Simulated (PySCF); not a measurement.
Identify the unknown among the candidates.

All candidates are C3H9NO2Si3.

- Dipole: 1.73 D [PBE0/pcSseg-1]
- 13C NMR: chemical shifts (computed TMS as zero) by class: 157.8 (1 C), 103.9 (1 C), 96.4 (1 C) ppm [GIAO PBE0/pcSseg-1]
- NMR, other nuclei: isotropic shieldings of nuclei other than C and H, by class: 271 (1 N), -131 (1 O), 117 (1 O), 394 (2 Si), 400 (1 Si) ppm [GIAO PBE0/pcSseg-1]
- 1H NMR: chemical shifts (computed TMS as zero) by class: 6.43 (1 H), 5.14 (2 H), 4.89 (6 H) ppm [GIAO PBE0/pcSseg-1]
- Rotational structure: rotational constants A, B, C: 2.091, 0.376, 0.349 GHz [GFN2-xTB]

The electronic properties come from PySCF, for the isolated species, density fitting. Levels stand in brackets. The structure is a single GFN2-xTB conformer in the gas phase; no vibrational or solvent corrections. NMR classes are plain means over equivalent atoms (diastereotopic ones count apart unless rotation or inversion swaps them), as if these changed places fast.

Question: Which candidate is it?
A. `N#CC([SiH3])([SiH3])[SiH2]OC=O`
B. `NC(=O)[C@H]1[SiH2][SiH2][SiH2]C1=O`
C. `O=C(O)C#C[SiH2]N([SiH3])[SiH3]`

Answer: C. It is `O=C(O)C#C[SiH2]N([SiH3])[SiH3]`. Numbering: `[O:1]=[C:2]([OH:3])[C:4]#[C:5][SiH2:6][N:7]([SiH3:8])[SiH3:9]`. Its formula, C3H9NO2Si3, gives 3 degrees of unsaturation: 0 rings and 3 π bonds in the structure found. 3 carbons fall into 3 classes; from least to most shielded: carboxylic acid carbon [C2] (157.8 ppm), alkyne carbon [C4] (103.9 ppm), alkyne carbon [C5] (96.4 ppm). Hydrogen classes from least to most shielded: 1 H on an acid hydroxyl oxygen, O3 (6.43 ppm), 2 H on an SiH2 silicon, Si6 (5.14 ppm), 6 H on 2 SiH3 silicons, Si8/Si9 (4.89 ppm, a mean of values up to 0.5 ppm apart in this geometry). The other shieldings belong to: 271 ppm, nitrogen bridging silicon atoms [N7]; -131 ppm, acid carbonyl oxygen [O1]; 117 ppm, acid hydroxyl oxygen [O3]; 394 ppm, SiH3 silicon [Si8/Si9]; 400 ppm, SiH2 silicon [Si6]. The optimised geometry has point group C1 and is an asymmetric top.

The others, at the same levels:
- `N#CC([SiH3])([SiH3])[SiH2]OC=O` fails: its computed 13C shifts are 167.7 (1 C), 123.9 (1 C), -11.7 (1 C) ppm, 1H shifts are 8.17 (1 H), 5.08 (2 H), 4.30 (6 H) ppm and rotational constant A is 1.372 GHz (against 2.091 GHz).
- `NC(=O)[C@H]1[SiH2][SiH2][SiH2]C1=O` fails: its computed 13C shifts are 244.8 (1 C), 179.8 (1 C), 57.1 (1 C) ppm, 1H shifts are 4.79 (1 H), 4.67 (1 H), 4.60 (1 H), 4.12 (1 H), 4.09 (1 H), 3.79 (1 H), 3.75 (1 H), 3.63 (1 H), 3.15 (1 H) ppm and rotational constant A is 1.183 GHz (against 2.091 GHz).

Each candidate is one conformer, not necessarily the lowest. The conformers computed, where there is a choice (atom-mapped SMILES and torsion angles):
- `[O:1]=[C:2]([OH:3])[C:4]#[C:5][SiH2:6][N:7]([SiH3:8])[SiH3:9]`: C5–Si6–N7–Si8 -45°, H–O3–C2–O1 0°
- `[N:1]#[C:2][C:3]([SiH3:4])([SiH3:5])[SiH2:6][O:7][CH:8]=[O:9]`: C2–C3–Si6–O7 -52°, C3–Si6–O7–C8 -63°, Si6–O7–C8–O9 2°

The conformers of `NC(=O)[C@H]1[SiH2][SiH2][SiH2]C1=O` aren't listed.

Timing: 3 timed runs behind this (PBE0/pcSseg-1 NMR shielding; inputs of 18 atoms) took 84 s to 2.5 min of wall time each, on one thread of Arm Neoverse N1 or Intel Xeon at 2.5 GHz. The hosts were shared, so the times are rough.
